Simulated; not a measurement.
Consider the ligand exchange at the Sn–C bond: `N[CH2][SnH2][NH2]` + NH₃ → `[NH2][SnH2][NH2]` + CH₃NH₂.

Program: an electronic-structure code. Geometries: PBE0-D4/def2-TZVP. ΔE: electronic, gas phase. CCSD(T)/CBS adds triple-zeta CCSD(T) − MP2 to the extrapolated MP2 energy (def2 sets, frozen cores). This one scheme is used for every species. DFT in def2-TZVPP. HSE06 is defined as in plane-wave codes. Elements past krypton have def2 core potentials. For Sn outer-core shells are correlated without core-valence functions, which leaves a few kJ/mol of doubt a bond. Each species was taken in one conformer, which may not be the lowest.

**Question.** Is it downhill or uphill in electronic energy at CCSD(T)/CBS, and by how much? (Estimate.)

**Answer.** The calculation gave: Downhill: ΔE = -23.8 kJ/mol.

**Question.** What do these levels give: BLYP-D4, PBE0-D4, PBE, HSE06, LC-ωPBE, CCSD/def2-TZVPP? (Best estimate.)

**Answer.** The calculation gave: BLYP-D4 -24.7, PBE0-D4 -22.4, PBE -23.8, HSE06 -25.1, LC-ωPBE -28.1, CCSD/def2-TZVPP -25.7 kJ/mol.

Largest T1 diagnostic among the species: 0.012.

The D4 term adds +4.6 kJ/mol with B3LYP and +2.7 kJ/mol with PBE0; it sums over pairs of atoms, weighted by their polarisabilities, and B3LYP, whose exchange is more repulsive, gets the larger term. Leaving LDA and LC-ωPBE aside and taking each functional with its dispersion term where it has one, the values, not all of them listed here, spread over 9.5 kJ/mol, from B97M-V to PBE-D4. LDA lies +4.7 kJ/mol from PBE without D4. From BLYP to BHLYP (50 % exact exchange), in def2-TZVPP and without D4, ΔE moves by −3.1 kJ/mol.

B3LYP here is the variant with VWN-RPA as its local correlation; programs differ in this.

Wall times of runs on species here (4 to 12 atoms): BLYP-D4/def2-TZVPP single point (4 runs), 0.45 to 2.4 s each; PBE0-D4/def2-TZVPP single point (4 runs), 0.46 to 3.3 s each; PBE0-D4/def2-TZVP relaxation (4 runs), 2.4 to 37 s each; PBE0-D4/def2-TZVP vibrational analysis (4 runs), 7.5 s to 2.8 min each. They ran on 2 to 4 threads of various AMD EPYC and Arm Neoverse processors (where recorded). Some hosts were shared, and the program was a development build.
